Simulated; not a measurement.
The numbers below are computed, except where a source is named.
Og, configuration [Rn] 5f14 6d10 7s2 7p6 (a chosen configuration; the ground configuration is not known).

Level of theory: Dirac Kohn-Sham, PBE, spin-unpolarised, spherical densities, finite nucleus; Fermi nuclear charge, rms radius 6.14 fm (estimated from 0.836 A^(1/3) + 0.57 fm) (a radial shooting solver on a logarithmic mesh with Libxc functionals).

Energy parts (Ry):
part                        energy
total                 -109684.7257
kinetic                167635.4680
electron-nucleus      -313941.3831
Hartree                 38192.2720
exchange-correlation    -1571.0827

Orbitals (lengths in bohr, moments of r in powers of bohr):
[
 {"orbital": "1s1/2", "occ.": "2", "eigenvalue (Ry)": "-16283.85", "<r^2>": "0.0001158"},
 {"orbital": "2s1/2", "occ.": "2", "eigenvalue (Ry)": "-3400.931", "<r^2>": "0.001625"},
 {"orbital": "2p1/2", "occ.": "2", "eigenvalue (Ry)": "-3336.057", "<r^2>": "0.001007"},
 {"orbital": "2p3/2", "occ.": "4", "eigenvalue (Ry)": "-2250.142", "<r^2>": "0.002154"},
 {"orbital": "3s1/2", "occ.": "2", "eigenvalue (Ry)": "-923.5512", "<r^2>": "0.01091"},
 {"orbital": "3p1/2", "occ.": "2", "eigenvalue (Ry)": "-887.3175", "<r^2>": "0.009370"},
 {"orbital": "3p3/2", "occ.": "4", "eigenvalue (Ry)": "-622.2719", "<r^2>": "0.01536"},
 {"orbital": "3d3/2", "occ.": "4", "eigenvalue (Ry)": "-561.0754", "<r^2>": "0.01116"},
 {"orbital": "3d5/2", "occ.": "6", "eigenvalue (Ry)": "-519.2051", "<r^2>": "0.01265"},
 {"orbital": "4s1/2", "occ.": "2", "eigenvalue (Ry)": "-271.8300", "<r^2>": "0.04907"},
 {"orbital": "4p1/2", "occ.": "2", "eigenvalue (Ry)": "-253.0263", "<r^2>": "0.04700"},
 {"orbital": "4p3/2", "occ.": "4", "eigenvalue (Ry)": "-176.1545", "<r^2>": "0.07065"},
 {"orbital": "4d3/2", "occ.": "4", "eigenvalue (Ry)": "-146.0019", "<r^2>": "0.06639"},
 {"orbital": "4d5/2", "occ.": "6", "eigenvalue (Ry)": "-134.4020", "<r^2>": "0.07288"},
 {"orbital": "4f5/2", "occ.": "6", "eigenvalue (Ry)": "-95.01770", "<r^2>": "0.06123"},
 {"orbital": "4f7/2", "occ.": "8", "eigenvalue (Ry)": "-91.54639", "<r^2>": "0.06403"},
 {"orbital": "5s1/2", "occ.": "2", "eigenvalue (Ry)": "-75.07604", "<r^2>": "0.1863"},
 {"orbital": "5p1/2", "occ.": "2", "eigenvalue (Ry)": "-66.26520", "<r^2>": "0.1904"},
 {"orbital": "5p3/2", "occ.": "4", "eigenvalue (Ry)": "-43.39161", "<r^2>": "0.2804"},
 {"orbital": "5d3/2", "occ.": "4", "eigenvalue (Ry)": "-30.32598", "<r^2>": "0.3086"},
 {"orbital": "5d5/2", "occ.": "6", "eigenvalue (Ry)": "-27.23092", "<r^2>": "0.3382"},
 {"orbital": "5f5/2", "occ.": "6", "eigenvalue (Ry)": "-11.54730", "<r^2>": "0.4236"},
 {"orbital": "5f7/2", "occ.": "8", "eigenvalue (Ry)": "-10.82770", "<r^2>": "0.4434"},
 {"orbital": "6s1/2", "occ.": "2", "eigenvalue (Ry)": "-16.03316", "<r^2>": "0.7231"},
 {"orbital": "6p1/2", "occ.": "2", "eigenvalue (Ry)": "-12.56558", "<r^2>": "0.7974"},
 {"orbital": "6p3/2", "occ.": "4", "eigenvalue (Ry)": "-7.09816", "<r^2>": "1.243"},
 {"orbital": "6d3/2", "occ.": "4", "eigenvalue (Ry)": "-2.87877", "<r^2>": "1.802"},
 {"orbital": "6d5/2", "occ.": "6", "eigenvalue (Ry)": "-2.36809", "<r^2>": "2.046"},
 {"orbital": "7s1/2", "occ.": "2", "eigenvalue (Ry)": "-1.98359", "<r^2>": "3.656"},
 {"orbital": "7p1/2", "occ.": "2", "eigenvalue (Ry)": "-1.07532", "<r^2>": "4.938"},
 {"orbital": "7p3/2", "occ.": "4", "eigenvalue (Ry)": "-0.40379", "<r^2>": "10.15"}
]

The highest occupied level is 7p3/2 at -5.494 eV. The density falls to 0.001 e/bohr^3 at r = 4.86 bohr. The electron density at the nucleus is 6.103e+07 e/bohr^3. Summed over all electrons, <r^2> = 98.82 bohr^2, which gives a Langevin (diamagnetic) susceptibility term of -78.3 x 10^-6 cm^3/mol.

The run behind this took 0.24 s (wall time) on one thread (processor not recorded).
